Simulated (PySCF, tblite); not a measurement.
Isomers of C6H14NOP, one GFN2-xTB conformer each. Single-point energies are computed at PBE0/pcSseg-1 (PySCF, gas phase, no added dispersion term), electronic only.

```json
{"SMILES": "CP(C)(=O)N1CCCC1", "GFN2-xTB relative energy (kJ/mol)": "0.0"}
{"SMILES": "C[C@@H]1CC[P@@]1(=O)N(C)C", "GFN2-xTB relative energy (kJ/mol)": "71.0"}
{"SMILES": "C=CC[P@@](C)(=O)N(C)C", "GFN2-xTB relative energy (kJ/mol)": "127.0"}
```

Conformers: `[CH3:1][P:2]([CH3:3])(=[O:4])[N:5]1[CH2:6][CH2:7][CH2:8][CH2:9]1` with C1–P2–N5–C6 -71°, P2–N5–C6–C7 -102°, N5–C6–C7–C8 -14°, C6–C7–C8–C9 -10°, C7–C8–C9–N5 30°; `[CH3:1][C@@H:2]1[CH2:3][CH2:4][P@@:5]1(=[O:6])[N:7]([CH3:8])[CH3:9]` with C4–P5–N7–C8 49°; `[CH2:1]=[CH:2][CH2:3][P@@:4]([CH3:5])(=[O:6])[N:7]([CH3:8])[CH3:9]` with C1–C2–C3–P4 -93°, C2–C3–P4–C5 56°, C3–P4–N7–C8 -100°.

What does PBE0/pcSseg-1 give for the same structures?

| SMILES | PBE0/pcSseg-1 E (Eh) | PBE0/pcSseg-1 (kJ/mol) | GFN2-xTB (kJ/mol) | point group |
| --- | --- | --- | --- | --- |
| CP(C)(=O)N1CCCC1 | -707.81592 | 0.0 | 0.0 | C1 |
| C[C@@H]1CC[P@@]1(=O)N(C)C | -707.78705 | 75.8 | 71.0 | C1 |
| C=CC[P@@](C)(=O)N(C)C | -707.78071 | 92.5 | 127.0 | C1 |

Both levels put the same isomer lowest; measured from each level's own lowest isomer, the values differ by up to 34.5 kJ/mol (C=CC[P@@](C)(=O)N(C)C: 127.0 against 92.5). As drawn, the highest has a C=C bond outside aromatic rings, which the lowest lacks.

Which frontier levels, dipoles and rotational constants go with these structures?

```csv
SMILES,"HOMO (eV, PBE0/pcSseg-1)",LUMO (eV),dipole (D),"A, B, C (MHz)"
CP(C)(=O)N1CCCC1,-6.88,0.79,4.26,"2282, 1083, 1016"
C[C@@H]1CC[P@@]1(=O)N(C)C,-6.60,0.89,3.95,"2083, 1130, 975.4"
C=CC[P@@](C)(=O)N(C)C,-6.61,-0.15,3.96,"1832, 1091, 914.9"
```

What happens when harmonic zero-point energies from GFN2-xTB frequencies are added?

```tsv
SMILES	ZPE (kJ/mol)	electronic (kJ/mol)	with ZPE (kJ/mol)
CP(C)(=O)N1CCCC1	513.5	0.0	0.0
C[C@@H]1CC[P@@]1(=O)N(C)C	512.2	75.8	74.5
C=CC[P@@](C)(=O)N(C)C	502.2	92.5	81.2
```

The zero-point energies span 11.3 kJ/mol. The order is unchanged.

Time and hardware: 3 of the runs behind this (PBE0/pcSseg-1 NMR shielding; inputs of 23 atoms) took 41 s to 2.4 min of wall time each, on one thread (processor not recorded).
